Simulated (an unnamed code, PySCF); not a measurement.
This triplet lies 0.49 eV below the relaxed singlet at the level B3LYP/aug-cc-pVTZ // PBE0-D3(BJ)/def2-TZVPD (unnamed code).

CH3BNSi, SMILES `N#C[B-][SiH3]` (lower triplet) (charge -1, multiplicity 3)

Computed with PBE0-D3(BJ)/def2-TZVPD run with PySCF 2.14.0.

```yaml
highest_occupied_spin_orbital: -0.36 eV
total_energy: -408.7590 Ha
cost: around 120 core-seconds (rough)
```

```xyz
7

N      3.2979    -0.5915     0.3310
C      2.1536    -0.3343     0.4534
B      0.7435    -0.0026     0.6563
Si    -1.0777     0.1812     0.0889
H     -1.7700    -1.0761    -0.3870
H     -2.0068     0.6786     1.1647
H     -1.3405     1.1446    -1.0462
```
Charge -1, spin multiplicity 3.
